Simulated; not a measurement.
**Question.** Name a neutral molecule of B, C, O, S and H with HOMO–LUMO gap (B3LYP/def2-TZVPP) between 5.35 and 5.65 eV and HOMO–LUMO gap (PBE/def2-TZVPP) between 4.00 and 4.30 eV (PBE0-D4/def2-TZVP geometry).

**Answer.** `C=CSBO` (5.64 eV, 4.08 eV). Other molecules can fit too; these were computed, each in one conformer that needn't be the lowest.

B3LYP here is the variant with VWN-RPA as its local correlation; programs differ in this.

Wall-clock time of a run on this molecule: PBE0-D4/def2-TZVP relaxation, 24 s. It ran on 4 threads of Arm Neoverse V1. Shared host; development build.
